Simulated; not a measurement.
Th+, configuration [Rn] 6d1 7s2 (the NIST ground configuration).

Method: Dirac Kohn-Sham, BP86, spin-unpolarised, spherical densities, finite nucleus; open shells fill j = l - 1/2 first; Fermi nuclear charge, rms radius 5.7848 fm; computed with a radial shooting solver on a logarithmic mesh with Libxc functionals.

Energy parts (eV):
part                       energy
total                  -721771.69
kinetic                 872815.89
electron-nucleus      -1851544.42
Hartree                 269523.67
exchange-correlation    -12566.84

Orbitals (lengths in bohr, moments of r in powers of bohr; <r^-3> diverges for s and p1/2; r(max) is where P^2 peaks; r(90%) holds 90 % of the orbital's charge):
orbital  occ.  eigenvalue (eV)       <r^4>  <r^-3>  r(90%)    r(max)
1s1/2       2        -109683.1   2.204e-07       -  0.0261  0.008453
2s1/2       2        -20324.50  0.00003024       -  0.0924   0.05021
2p1/2       2        -19603.52  0.00001738       -  0.0801   0.03601
2p3/2       4        -16169.84  0.00003170   32630  0.0933   0.04469
3s1/2       2        -5098.685    0.001077       -   0.225    0.1415
3p1/2       2        -4766.795   0.0009162       -   0.216    0.1311
3p3/2       4        -3980.446    0.001421    8016   0.241    0.1484
3d3/2       4        -3443.349   0.0009055    1423   0.216    0.1144
3d5/2       6        -3281.969    0.001028    1108   0.223    0.1190
4s1/2       2        -1287.131     0.02218       -   0.475    0.3156
4p1/2       2        -1137.827     0.02270       -   0.479    0.3116
4p3/2       4        -935.1846     0.03397    2086   0.529    0.3454
4d3/2       4        -694.2091     0.03627   345.2   0.540    0.3337
4d5/2       6        -656.7226     0.04061   262.0   0.556    0.3436
4f5/2       6        -340.7536     0.04569   63.48   0.572    0.2942
4f7/2       8        -331.1968     0.04831   59.58   0.580    0.2985
5s1/2       2        -289.0752      0.4176       -   0.987    0.6610
5p1/2       2        -232.1098      0.5089       -    1.04    0.6819
5p3/2       4        -185.6664      0.7679   476.4    1.15    0.7536
5d3/2       4        -101.9674       1.362   64.04    1.33    0.8215
5d5/2       6         -95.1312       1.542   47.99    1.37    0.8455
6s1/2       2         -52.9952       9.845       -    2.17     1.414
6p1/2       2         -36.4893       15.84       -    2.45     1.544
6p3/2       4         -28.5387       25.81   79.28    2.77     1.728
7s1/2       2         -10.1908       340.0       -    5.29     3.358
6d3/2       1          -9.9462       133.0   5.986    4.21     2.310
6d5/2       0          -9.3203       155.9   4.355    4.38     2.402

The highest occupied level is 6d3/2 at -9.946 eV. Summed over all electrons, <r^2> = 88.81 bohr^2, which gives a Langevin (diamagnetic) susceptibility term of -70.3 x 10^-6 cm^3/mol.

The run behind this took 0.21 s of wall time on one thread (processor not recorded).
